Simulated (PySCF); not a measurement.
## Electron correlation in At (astatine, neutral)

[Xe] 4f14 5d10 6s2 6p5, 2P determinant. All numbers are calculated (PySCF 2.14, scalar relativity through the core potential, in aug-cc-pVQZ-PP with one added diffuse shell each of s, p, d, f, g type with ECP60MDF (8s8p6d4f3g, 117 functions)). Frozen: 5s2 5p6 5d10; 7 electrons correlated.

MP2 pair energies summed by pair of shells (mhartree):

```
 pair  energy  share (%)
6p-6p  -71.08       61.0
6s-6p  -38.82       33.3
6s-6s   -6.69        5.7
```

Total MP2 correlation energy: -116.58 mhartree.

Same-spin part -24.60 and opposite-spin part -91.98 mhartree; SCS-MP2 scales them by 1/3 and 6/5 to -118.58 mhartree.
